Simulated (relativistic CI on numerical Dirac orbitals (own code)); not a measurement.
**Electric-dipole lines of Ts58+**

These numbers are calculated, not measured: Dirac-Coulomb-Breit CI, orbitals from a KLI potential per configuration, model QED (radiative potential, 1s self-energy scaled to tabulated hydrogen-like ionisation energies up to Z = 110 and extrapolated), unscaled Slater integrals (own radial code, finite nucleus).

CI space (outside the closed core [Ar] 3d10): 4s2 4p6 4d10 4f13, 4s2 4p6 4d9 4f14, 4s2 4p6 4d10 4f12 5s, 4s2 4p6 4d10 4f11 5s2, 4s2 4p5 4d10 4f14, 4s2 4p6 4d10 4f12 5p, 4s2 4p6 4d10 4f11 5s 5p, 4s2 4p6 4d9 4f13 5s, 4s2 4p6 4d9 4f12 5s2, 4s2 4p6 4d10 4f12 5d, 4s2 4p6 4d8 4f14 5s, 4s2 4p6 4d10 4f11 5s 5d, 4s 4p6 4d10 4f14, 4s2 4p6 4d9 4f13 5p, 4s2 4p6 4d10 4f12 5f, 4s2 4p6 4d8 4f14 5p. Levels of other configurations are missing.

```csv
λ vac (nm),Lower,Upper,A (s⁻¹),gf,Branching (%)
1.8048,4s2 4p6 4d10 4f13 2F°_5/2 [2],4s2 4p6 4d9 4f14 2D_3/2 [52],9.31e+12,1.82e+00,100.0
2.1192,4s2 4p6 4d10 4f12 5s 2H_11/2 [4],4s2 4p6 4d9 4f13 5s 2G°_9/2 [123],1.11e+13,7.47e+00,95.2
2.1245,4s2 4p6 4d10 4f12 5s 4H_13/2 [3],4s2 4p6 4d9 4f13 5s 4G°_11/2 [116],9.12e+12,7.41e+00,87.3
2.1266,4s2 4p6 4d10 4f12 5s 2F_7/2 [6],4s2 4p6 4d9 4f13 5s 2D°_5/2 [122],7.85e+12,3.20e+00,85.2
2.1267,4s2 4p6 4d10 4f12 5s 4F_9/2 [5],4s2 4p6 4d9 4f13 5s 4D°_7/2 [120],5.33e+12,2.89e+00,60.9
2.1621,4s2 4p6 4d10 4f13 2F°_7/2 [1],4s2 4p6 4d9 4f14 2D_5/2 [24],5.31e+12,2.23e+00,96.4
2.2133,4s2 4p6 4d10 4f12 5s 4F_9/2 [5],4s2 4p6 4d9 4f13 5s 4F°_9/2 [91],4.23e+12,3.11e+00,87.2
2.2185,4s2 4p6 4d10 4f12 5s 4H_13/2 [3],4s2 4p6 4d9 4f13 5s 4H°_13/2 [87],2.06e+12,2.12e+00,89.2
2.3740,4s2 4p6 4d10 4f12 5s 2I_13/2 [18],4s2 4p6 4d10 4f12 5p 2I°_13/2 [118],4.39e+12,5.19e+00,62.9
2.3827,4s2 4p6 4d10 4f12 5s 4H_13/2 [3],4s2 4p6 4d10 4f12 5p 4H°_13/2 [65],3.56e+12,4.24e+00,59.0
2.3836,4s2 4p6 4d10 4f12 5s 4F_9/2 [5],4s2 4p6 4d10 4f12 5p 4G°_11/2 [66],4.48e+12,4.58e+00,69.1
2.3856,4s2 4p6 4d10 4f12 5s 2D_5/2 [7],4s2 4p6 4d10 4f12 5p 2F°_7/2 [69],5.86e+12,4.00e+00,89.1
2.3944,4s2 4p6 4d10 4f12 5s 2H_11/2 [4],4s2 4p6 4d10 4f12 5p 4H°_13/2 [65],2.46e+12,2.96e+00,40.9
2.3973,4s2 4p6 4d10 4f12 5s 2G_9/2 [13],4s2 4p6 4d10 4f12 5p 2I°_11/2 [100],5.30e+12,5.48e+00,80.9
2.3997,4s2 4p6 4d10 4f12 5s 4H_11/2 [10],4s2 4p6 4d10 4f12 5p 4I°_13/2 [94],6.59e+12,7.97e+00,98.1
2.4005,4s2 4p6 4d10 4f12 5s 4H_13/2 [3],4s2 4p6 4d10 4f12 5p 4I°_15/2 [60],6.69e+12,9.25e+00,100.0
2.4011,4s2 4p6 4d10 4f12 5s 2H_9/2 [23],4s2 4p6 4d10 4f12 5p 2I°_11/2 [156],6.48e+12,6.72e+00,98.5
2.4076,4s2 4p6 4d10 4f12 5s 2I_13/2 [18],4s2 4p6 4d10 4f12 5p 2K°_15/2 [110],6.64e+12,9.23e+00,100.0
2.4099,4s2 4p6 4d10 4f12 5s 2H_11/2 [4],4s2 4p6 4d10 4f12 5p 2H°_11/2 [61],2.66e+12,2.77e+00,49.2
2.4162,4s2 4p6 4d10 4f12 5s 2H_11/2 [4],4s2 4p6 4d10 4f12 5p 2G°_9/2 [59],4.08e+12,3.57e+00,95.5
```

Terms are leading LS components. Brackets give the number of a level in order of energy, since labels repeat. The list gives strong lines, with weight on those to low levels, without lines whose two gauges differ by over a factor of 2.5, among the lowest 200 of 1940 levels, so that lines to higher ones, which can be the strongest, are missing. Levels whose partners in the same complex of configurations lie outside the list can be far off, and so can their lines. Rates are taken at the computed energies, electric ones in the length gauge.

At this charge energies of transitions that change n are usually good to better than 1 %, and those within a shell (Δn = 0) to a few per cent.

From the table, what is the radiative lifetime of 4s2 4p6 4d10 4f12 5p 4H°_13/2?

The listed rates from this level add up to about 6.02e+12 s⁻¹, 100 % of its decay; with all channels τ = 1.66e-13 s.

LS names give the leading component of a level, which can be under half, so a name can repeat, a term be missing and a line seem to break the LS rules.

Timing: the run behind this took 1.9 s on one thread (processor not recorded).
